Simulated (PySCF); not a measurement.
C$_{5}$H$_{5}$In, charge -1, doublet, at the geometry of the source list (a state made from the parent by changing its charge; the spin is typed, not shown lowest) (all electrons, no relativity) (in this run its highest filled SCF level lies above zero, so its values depend strongly on the basis, on diffuse functions most of all); PySCF with B3LYP5/STO-3G.

Input for PySCF:
```python
from pyscf import gto, scf, dft

mol = gto.Mole()
mol.atom = '''
    In    1.501800    0.151700   -1.546400
    C     0.369900   -1.040900    0.483500
    C    -0.638200   -0.901100   -0.483900
    C    -0.919200    0.469000   -0.623200
    C    -0.083900    1.174800    0.257200
    C     0.713800    0.241200    0.941200
    H     0.727000   -1.974500    0.893000
    H    -1.190700   -1.707400   -0.944100
    H    -1.723600    0.891100   -1.207500
    H    -0.135200    2.233100    0.466700
    H     1.378200    0.463100    1.763700
'''
mol.basis = 'sto-3g'
mol.charge = -1
mol.spin = 1
mol.verbose = 4
mol.build()

mf = dft.UKS(mol)
mf.xc = 'b3lyp5'
mf.kernel()
```

It wrote (shortened):

```
PySCF version 2.14.0

[INPUT] verbose = 4
[INPUT] num. atoms = 11
[INPUT] num. electrons = 85
[INPUT] charge = -1
[INPUT] spin (= nelec alpha-beta = 2S) = 1
[INPUT] symmetry False subgroup None
[INPUT] Mole.unit = angstrom
[INPUT] Symbol           X                Y                Z      unit          X                Y                Z       unit  Magmom
[INPUT]  1 In     1.501800000000   0.151700000000  -1.546400000000 AA    2.837990693872   0.286671453097  -2.922272479027 Bohr   0.0
[INPUT]  2 C      0.369900000000  -1.040900000000   0.483500000000 AA    0.699009693477  -1.967015923060   0.913682581227 Bohr   0.0
[INPUT]  3 C     -0.638200000000  -0.901100000000  -0.483900000000 AA   -1.206023212697  -1.702832210846  -0.914438471677 Bohr   0.0
[INPUT]  4 C     -0.919200000000   0.469000000000  -0.623200000000 AA   -1.737036253700   0.886281552421  -1.177677320829 Bohr   0.0
[INPUT]  5 C     -0.083900000000   1.174800000000   0.257200000000 AA   -0.158548021851   2.220050251139   0.486037559238 Bohr   0.0
[INPUT]  6 C      0.713800000000   0.241200000000   0.941200000000 AA    1.348886507715   0.455801941245   1.778610228441 Bohr   0.0
[INPUT]  7 H      0.727000000000  -1.974500000000   0.893000000000 AA    1.373830892559  -3.731264232954   1.687525429237 Bohr   0.0
[INPUT]  8 H     -1.190700000000  -1.707400000000  -0.944100000000 AA   -2.250096896520  -3.226518385082  -1.784090434202 Bohr   0.0
[INPUT]  9 H     -1.723600000000   0.891100000000  -1.207500000000 AA   -3.257131948300   1.683934949600  -2.281844295412 Bohr   0.0
[INPUT] 10 H     -0.135200000000   2.233100000000   0.466700000000 AA   -0.255490972041   4.219947408766   0.881935182335 Bohr   0.0
[INPUT] 11 H      1.378200000000   0.463100000000   1.763700000000 AA    2.604420544876   0.875132168286   3.332909965895 Bohr   0.0

nuclear repulsion = 486.826905845756
number of shells = 31
number of NR pGTOs = 171
number of NR cGTOs = 57
basis = sto-3g
ecp = {}

******** <class 'pyscf.dft.uks.UKS'> ********
method = UKS
initial guess = minao
damping factor = 0
level_shift factor = 0
DIIS = <class 'pyscf.scf.diis.CDIIS'>
diis_start_cycle = 1
diis_space = 8
diis_damp = 0
SCF conv_tol = 1e-09
SCF conv_tol_grad = None
SCF max_cycles = 50
direct_scf = True
direct_scf_tol = 1e-13
number electrons alpha = 43  beta = 42
XC library pyscf.dft.libxc version 7.1.2
    S. Lehtola, C. Steigemann, M. J. T. Oliveira, and M. A. L. Marques,  SoftwareX 7, 1–5 (2018)
XC functionals = b3lyp5
    P. A. M. Dirac,  Math. Proc. Cambridge Philos. Soc. 26, 376 (1930)
    F. Bloch,  Z. Phys. 57, 545 (1929)
    A. D. Becke,  Phys. Rev. A 38, 3098 (1988)
    C. Lee, W. Yang, and R. G. Parr,  Phys. Rev. B 37, 785 (1988)
    B. Miehlich, A. Savin, H. Stoll, and H. Preuss,  Chem. Phys. Lett. 157, 200 (1989)
    S. H. Vosko, L. Wilk, and M. Nusair,  Can. J. Phys. 58, 1200 (1980)
radial grids:
    Treutler-Ahlrichs [JCP 102, 346 (1995); DOI:10.1063/1.469408] (M4) radial grids

becke partition: Becke, JCP 88, 2547 (1988); DOI:10.1063/1.454033
pruning grids: <function nwchem_prune>
grids dens level: 3
symmetrized grids: False
atomic radii adjust function: <function treutler_atomic_radii_adjust>
small_rho_cutoff = 0
Set gradient conv threshold to 3.16228e-05
tot grids = 141504
init E= -5861.85673535925

cycle= 1 E= -5875.17544291615  delta_E= -13.3  |g|= 0.462  |ddm|= 3.49
cycle= 2 E= -5869.82823713063  delta_E= 5.35  |g|=  1.5  |ddm|= 4.11
cycle= 3 E= -5875.40196336233  delta_E= -5.57  |g|= 0.209  |ddm|= 3.94
cycle= 4 E= -5875.43116459896  delta_E= -0.0292  |g|= 0.0881  |ddm|= 0.299
cycle= 5 E= -5875.43710334047  delta_E= -0.00594  |g|= 0.0557  |ddm|= 0.169
cycle= 6 E= -5875.43957447947  delta_E= -0.00247  |g|= 0.0172  |ddm|= 0.0971
cycle= 7 E= -5875.4398934052  delta_E= -0.000319  |g|= 0.00649  |ddm|= 0.0422
cycle= 8 E= -5875.43992606064  delta_E= -3.27e-05  |g|= 0.00189  |ddm|= 0.0148
cycle= 9 E= -5875.43992906921  delta_E= -3.01e-06  |g|= 0.000115  |ddm|= 0.00417
cycle= 10 E= -5875.4399291024  delta_E= -3.32e-08  |g|= 6.02e-05  |ddm|= 0.000579
cycle= 11 E= -5875.43992910633  delta_E= -3.93e-09  |g|= 5.82e-05  |ddm|= 0.00022
cycle= 12 E= -5875.4399291102  delta_E= -3.87e-09  |g|= 1.14e-05  |ddm|= 0.000152
cycle= 13 E= -5875.4399291107  delta_E= -5e-10  |g|= 5.72e-06  |ddm|= 0.000108
Extra cycle  E= -5875.43992911083  delta_E= -1.31e-10  |g|= 5.44e-06  |ddm|= 4.56e-05
converged SCF energy = -5875.43992911083  <S^2> = 0.75096797  2S+1 = 2.0009677
```
